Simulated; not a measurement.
Results of a calculation; reference values are marked as such.
La2+, configuration [Xe] 5d1.

Code: a radial shooting solver on a logarithmic mesh with Libxc functionals. Model: non-relativistic Kohn-Sham, AM05, spin-polarised, spherical densities, point nucleus; open shells are filled with parallel spins first (spin-orbit coupling, left out, can overturn this in heavy ions); relativity is left out, which matters for an element this heavy.

Energy parts (hartree):
| part | energy |
|---|---|
| total | -8217.1615 |
| kinetic | 8213.5003 |
| electron-nucleus | -19429.5357 |
| Hartree | 3189.4831 |
| exchange-correlation | -190.6093 |

Orbitals (lengths in bohr, moments of r in powers of bohr; r(max) is where P^2 peaks):
orbital  occ.  eigenvalue (hartree)   r(max)      <r^4>   <1/r>
1s up       1             -1356.169  0.01767  2.282e-06   56.43
1s down     1             -1356.170  0.01767  2.282e-06   56.43
2s up       1             -210.3000  0.09728  0.0003973   13.01
2s down     1             -210.2986  0.09728  0.0003973   13.01
2p up       3             -198.7577  0.07588  0.0002562   13.03
2p down     3             -198.7567  0.07588  0.0002562   13.03
3s up       1             -45.31460   0.2747    0.01586   4.810
3s down     1             -45.31380   0.2747    0.01586   4.810
3p up       3             -40.34573   0.2613    0.01489   4.744
3p down     3             -40.34491   0.2613    0.01489   4.744
3d up       5             -31.07736   0.2109    0.01148   4.625
3d down     5             -31.07624   0.2109    0.01148   4.625
4s up       1              -9.45984   0.6364     0.4050   2.030
4s down     1              -9.45808   0.6365     0.4050   2.030
4p up       3              -7.62329   0.6477     0.4788   1.937
4p down     3              -7.62157   0.6477     0.4787   1.937
4d up       5              -4.40991   0.6701     0.7412   1.730
4d down     5              -4.40801   0.6701     0.7398   1.730
4f up       0              -0.74557   0.7202      5.646   1.213
4f down     0              -0.73989   0.7196      5.369   1.219
5s up       1              -1.77790    1.471      12.71  0.8096
5s down     1              -1.76319    1.468      12.49  0.8133
5p up       3              -1.27753    1.609      20.59  0.7188
5p down     3              -1.25912    1.603      20.22  0.7232
5d up       1              -0.56669    2.098      86.28  0.5109
5d down     0              -0.54230    2.082      90.25  0.5111
6s up       0              -0.47530    3.519      389.4  0.3318
6p up       0              -0.35839    4.112      749.5  0.2818

The highest occupied level is 5d up at -15.420 eV. The configuration is held as typed, so some empty levels lie below it. For comparison, the ionisation energy in NIST's Atomic Spectra Database is 19.177 eV (measured). In exact Kohn-Sham theory the highest level is minus the ionisation energy, but local and semilocal functionals leave it too shallow, through self-interaction and a potential that decays too fast; potentials with the right tail come closer. Virial ratio -V/T = 2.00045.

Cost: the calculation behind this took 0.25 s of wall time on one thread (processor not recorded).
